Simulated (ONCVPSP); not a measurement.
## An odd input for ONCVPSP 4.0.1 (dysprosium (Dy))

Command:

```bash
oncvpspr.x < Dy.dat > Dy.out
```

Input:

```
# ATOM AND REFERENCE CONFIGURATION
# atsym  z   nc   nv     iexc    psfile
  Dy 66.00   12    2  -116133      upf
#
#   n    l    f
    1    0    2.00
    2    0    2.00
    2    1    6.00
    3    0    2.00
    3    1    6.00
    3    2   10.00
    4    0    2.00
    4    1    6.00
    4    2   10.00
    4    3    9.00
    5    0    2.00
    5    1    6.00
    5    2    1.00
    6    0    1.50
#
# PSEUDOPOTENTIAL AND OPTIMIZATION
# lmax
    2
#
#   l,   rc,      ep,       ncon, nbas, qcut
    0    3.35    0.00    3    6    2.20
    1    3.60    0.30    1    7    2.10
    2    3.00    0.00    3    8    5.20
#
# LOCAL POTENTIAL
# lloc, lpopt,  rc(5),   dvloc0
    4    5    2.70    1.00
#
# VANDERBILT-KLEINMAN-BYLANDER PROJECTORs
# l, nproj, debl
    0    2    1.30
    1    2    1.80
    2    1    2.00
#
# MODEL CORE CHARGE
# icmod, fcfact, rcfact
    1    0.30    0.00
#
# LOG DERIVATIVE ANALYSIS
# epsh1, epsh2, depsh
   -2.00    5.00    0.02
#
# OUTPUT GRID
# rlmax, drl
    6.00    0.01
#
# TEST CONFIGURATIONS
# ncnf
    4
# nvcnf
#   n    l    f
    2
    5    2    1.00
    6    0    2.00
#
    2
    5    2    1.00
    6    0    1.00
#
    2
    5    2    1.00
    6    0    0.00
#
    3
    5    2    1.00
    6    0    0.00
    6    1    1.00
#
```

This is an input that runs to its end, with one change: ncon of l = 1 set to 1. The unchanged file is no sound one. Note: no bound ghost flagged; GHOST(+) flagged for s at 37.5 eV, p3/2 at 63.8 eV.

Task: How does the run end?

Result: The program refuses the input: "test_data: must have 3 <= ncon <= 5, l= 1".

```
ONCVPSP  (Optimized Norm-Conservinng Vanderbilt PSeudopotential)
relativistic version 4.0.1

test_data: must have 3 <= ncon <= 5, l=   1
test_data: must have ncon+3 <= nbas <= ncon+5, l=   1
 for nproj=2
ERROR: test_data found   2 ERROR; stopping
```
